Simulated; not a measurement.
Consider the ligand exchange at a B–C bond: `[SiH3]B[CH2][InH2]` + `OCF` → `FCOB[SiH3]` + `[CH3][InH2]`.

Calculated with an electronic-structure code (gas phase, PBE0-D4/def2-TZVP geometries, no zero-point term in ΔE). CCSD(T)/CBS is the MP2 limit (def2-TZVPP, def2-QZVPP) plus CCSD(T) − MP2 in def2-TZVPP, frozen cores. Functionals use def2-TZVPP. B3LYP here is the variant with VWN-RPA as its local correlation; programs differ in this. HSE06 is defined as in plane-wave codes. Elements past krypton have def2 core potentials. For In outer-core shells are correlated without core-valence functions, which leaves a few kJ/mol of doubt a bond. One conformer a species, not always the lowest.

`[SiH3]B[CH2][InH2]`:

Z-matrix (Å, degrees):
```
Si
In 1 3.072
B 1 2.021 2 55.8
H 1 1.541 2 48.1 3 176.4
H 1 1.488 2 119.1 3 -103.8
H 1 1.485 2 126.4 3 102.9
C 2 2.331 1 65.7 3 31.4
H 2 1.712 1 112.4 3 129.9
H 2 1.711 1 99.9 3 -91.7
H 3 1.199 1 120.2 2 109.9
H 7 1.090 2 110.0 1 -157.3
H 7 1.090 2 95.7 1 86.2
```

`OCF`:

```xyz
6

O     0.875    0.621    0.141
C    -0.145   -0.293    0.113
F    -0.381   -0.734   -1.174
H     0.578    1.441   -0.264
H    -1.095    0.116    0.476
H     0.170   -1.152    0.707
```

`FCOB[SiH3]`:

Cartesian coordinates in Å:
```
F -0.620 1.946 0.533
C 0.330 1.218 1.191
O 1.275 0.756 0.282
B 0.984 -0.208 -0.625
Si -0.792 -1.179 -0.830
H -0.176 0.389 1.695
H 0.838 1.875 1.898
H 1.889 -0.469 -1.368
H -1.449 -0.679 -2.070
H -0.533 -2.635 -1.009
H -1.747 -1.013 0.301
```

`[CH3][InH2]`:

```xyz
7

C     0.921    0.405    0.082
In   -1.036   -0.471   -0.110
H     1.393    0.547   -0.889
H     0.830    1.381    0.567
H     1.562   -0.217    0.710
H    -1.875   -0.441   -1.623
H    -1.794   -1.204    1.263
```

| level | ΔE (kJ/mol) | difference from CCSD(T)/CBS |
| --- | --- | --- |
| LDA (SPW92) | -37.6 | 10.0 |
| revPBE-D4 | -48.7 | -1.1 |
| B97M-V | -54.4 | -6.8 |
| B3LYP-D4 | -67.8 | -20.2 |
| HSE06-D4 | -49.6 | -2.0 |
| CAM-B3LYP-D4 | -75.7 | -28.1 |
| ωB97X-V | -68.3 | -20.7 |
| PBE | -50.3 | -2.7 |
| BLYP | -75.3 | -27.7 |
| PBE0 | -53.7 | -6.1 |
| r2SCAN0 | -55.6 | -8.0 |
| HSE06 | -53.4 | -5.8 |
| CCSD/def2-SVP | -81.8 | -34.2 |
| CCSD(T)/def2-SVP | -76.8 | -29.2 |
| HF/def2-QZVPP | -104.3 | -56.7 |
| SCS-MP2/def2-QZVPP | -56.9 | -9.3 |
| CCSD(T)/CBS | -47.6 | 0 |

Largest T1 diagnostic among the species: 0.014.

From PBE to PBE0 (25 % exact exchange), in def2-TZVPP and without D4, ΔE moves by −3.4 kJ/mol. Leaving LDA and LC-ωPBE aside and taking each functional with its dispersion term where it has one, the values, not all of them listed here, spread over 29.9 kJ/mol, from CAM-B3LYP-D4 to PBE-D4. LDA lies +12.7 kJ/mol from PBE without D4.

CCSD(T)/CBS has its own doubt, a few kJ/mol and more with outer-core shells, so smaller differences from it don't rank the levels.

Wall-clock times of runs on species here (6 to 12 atoms): HSE06-D4/def2-TZVPP single point, 1 s on 2 threads; PBE0-D4/def2-TZVPP single point (4 runs), 0.9 to 4.1 s each on 2 to 4 threads; LC-wPBE/def2-TZVPP single point (3 runs), 2.9 to 4.8 s each on 2 to 4 threads; B97M-V/def2-TZVPP single point (4 runs), 2.7 to 11 s each on 2 to 4 threads; MP2/def2-QZVPP single point (4 runs), 4.3 to 44 s each on 2 to 4 threads; PBE0-D4/def2-TZVP vibrational analysis (4 runs), 24 s to 4.7 min each on 2 to 4 threads. They ran on Intel Xeon Platinum 8259CL or virtual AMD Turin (where recorded). Some hosts were shared with other jobs. The program was a development build.
